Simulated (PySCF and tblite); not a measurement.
Results of a calculation; reference values are marked as such.
Bond rotations in several molecules: saddles from GFN2-xTB searches, energies PBE0/pcSseg-1 + D3(BJ) // GFN2-xTB, GFN2-xTB thermal terms, Eyring rates at 298.15 K with equivalent paths and no tunnelling (PySCF, tblite). ΔE(end) is the energy of the other minimum.

Task: Order these motions by free-energy barrier at 298.15 K, lowest first.
A. [CH3:1]/[C:2]([C:3](=[O:4])[C:5]#[N:6])=[C:7](/[OH:8])[C:9]#[N:10]: rotation about the C7–O8 bond (torsion C2–C7–O8–H from 0° to 180°, rising)
B. [N:1]#[C:2][C:3](=[O:4])/[CH:5]=[C:6](/[OH:7])[C:8]#[N:9]: rotation about the C6–O7 bond (torsion C5–C6–O7–H from -180° to 0°, rising)
C. [CH3:1][c:2]1[cH:3][o:4][c:5]([NH:6][SiH3:7])[cH:8]1: rotation about the C5–N6 bond (torsion O4–C5–N6–Si7 from -1° to 180°, rising)
D. [O:1]=[CH:2]/[C:3]([Br:4])=[CH:5]/[OH:6]: rotation about the C5–O6 bond (torsion C3–C5–O6–H from 0° to 180°, rising)

Result: C (2.9 kcal/mol), B (6.3 kcal/mol), D (9.9 kcal/mol), A (14.0 kcal/mol).

Task: Give the values.

Result: 
| molecule | motion | ΔE‡ (kcal/mol) | ΔG‡ | ΔE(end) | k (s⁻¹) |
| --- | --- | --- | --- | --- | --- |
| [CH3:1][c:2]1[cH:3][o:4][c:5]([NH:6][SiH3:7])[cH:8]1 | rotation about the C5–N6 bond (torsion O4–C5–N6–Si7 from -1° to 180°, rising) | 2.6 | 2.9 | 0.0 | 8.9×10¹⁰ |
| [N:1]#[C:2][C:3](=[O:4])/[CH:5]=[C:6](/[OH:7])[C:8]#[N:9] | rotation about the C6–O7 bond (torsion C5–C6–O7–H from -180° to 0°, rising) | 7.2 | 6.3 | 1.0 | 3.2×10⁸ |
| [O:1]=[CH:2]/[C:3]([Br:4])=[CH:5]/[OH:6] | rotation about the C5–O6 bond (torsion C3–C5–O6–H from 0° to 180°, rising) | 11.1 | 9.9 | 4.2 | 7.4×10⁵ |
| [CH3:1]/[C:2]([C:3](=[O:4])[C:5]#[N:6])=[C:7](/[OH:8])[C:9]#[N:10] | rotation about the C7–O8 bond (torsion C2–C7–O8–H from 0° to 180°, rising) | 15.2 | 14.0 | 11.6 | 643 |

Such barriers can be off by 1 to 3 kcal/mol. Paths on which GFN2-xTB and DFT differ by 4 kcal/mol or more were left out.

For scale, the study of Cc1coc(N[SiH3])c1 took 110 s on 1 thread of Arm Neoverse V1, on a host shared with other jobs (rough), peak memory 0.9 GiB, launched as `OMP_NUM_THREADS=1 python ens_run.py task.json out`.
